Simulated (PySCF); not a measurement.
# Correlation energy of Nb³⁺ (niobium, charge +3)

[Kr] 4d2, high-spin 3F determinant. Computed with PySCF 2.14 in aug-cc-pwCVTZ-PP with ECP28MDF (8s8p7d4f3g, 122 functions), with scalar relativity through the core potential. Frozen: 4s2 4p6; 2 electrons correlated.

With two correlated electrons CCSD is exact within the correlated space (frozen core and kept virtual orbitals).

```csv
level,correlation energy (mhartree)
CCSD,-5.08
```

Diagnostics: T1 = 0.00061, D1 = 0.0009, largest double amplitude 0.011.

Cost of the coupled-cluster step: 21 s of wall time on 2 threads of Neoverse-V1 (shared host), for 2 correlated electrons.
